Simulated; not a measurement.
The numbers below are computed, except where a source is named.
Lr81+, configuration [Ar] 3d4 (the NIST ground configuration). Level of theory: Dirac Kohn-Sham, PBE, spin-unpolarised, spherical densities, point nucleus; open shells are shared between the two j in proportion to 2j + 1 (a radial shooting solver on a logarithmic mesh with Libxc functionals).

Normalised radial functions P(r) = r R(r) (large component), r in bohr:

```
   r/bohr * 2p1/2, o 3s1/2, + 3d5/2 (the largest magnitude, 4.64, reaches the edge; | marks zero, & curves that meet)
0.0008358                             + * o
 0.001037                             + *  o
 0.001287                             +  *  o
 0.001598                             +  *  o
 0.001967                             +   *  o
 0.002442                             +    * o
  0.00303                             +     *o
 0.003761                             +      *o
 0.004668                             +      o*
 0.005747                             +      o  *
 0.007132                             +     o     *
 0.008852                             +   o          *
  0.01099                             + o              *
  0.01363                            o|+                  *
  0.01692                        o    |+                     *
  0.02083                     o       | +                       *
  0.02586                  o          |  +                       *
  0.03209                  o          |    +                     *
  0.03983                    o        |       +                *
  0.04943                         o   |          +         *
  0.06135                             |  o          + *
  0.07554                             |         *o     +
  0.09375                             |     *          o+
   0.1164                             | *              + o
   0.1444                             |*            + o
   0.1792                             *        +o
   0.2224                             *    &
   0.2739                             * &
   0.3399                             &+
   0.4218                             &
```

2p1/2: eigenvalue -35969 eV, 0 radial nodes, <r> = 0.0371 bohr, 90 % of the charge inside 0.0639 bohr. 3s1/2: eigenvalue -14049.7 eV, 2 radial nodes at r = 0.0125, 0.0563 bohr, <r> = 0.118 bohr, 90 % of the charge inside 0.175 bohr. 3d5/2: eigenvalue -11040.3 eV, 0 radial nodes, <r> = 0.114 bohr, 90 % of the charge inside 0.174 bohr.

Time and hardware: the run behind this needed 0.06 s of wall time on one thread (processor not recorded).
